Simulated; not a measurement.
System: Be₂O, charge 0, multiplicity 3. This is an excited triplet: at this geometry the singlet lies 0.19 eV lower at CCSD(T)/CBS(def2-TZVPPD,def2-QZVPPD). 
Structure (B3LYP-D3(BJ)/def2-TZVP minimum search):
```xyz
3

Be     0.0000     0.0000    -1.4076
O      0.0000     0.0000     0.0000
Be     0.0000     0.0000     1.4076
```
Charge 0, spin multiplicity 3.

Parts of the frozen-core correlation energy in def2-SVP (hartree). Frozen orbitals: 3; correlated occupied orbitals by spin: 6 and 4; virtual: 23 and 25. UHF or UKS for open shells. No spin-orbit coupling. Non-relativistic.

| term | value |
|---|---|
| reference (HF) | -104.08559 |
| MP2 opposite-spin | -0.15120 |
| MP2 same-spin | -0.05905 |
| CCSD correlation | -0.21297 |
| (T) | -0.00483 |
| CCSDT minus CCSD(T) | -0.00035 |
| CCSDT(Q) minus CCSD(T) | -0.00113 |
| T1 diagnostic | 0.017 |
| largest doubles amplitude | 0.037 |
| <S^2> of the reference | 2.005 |
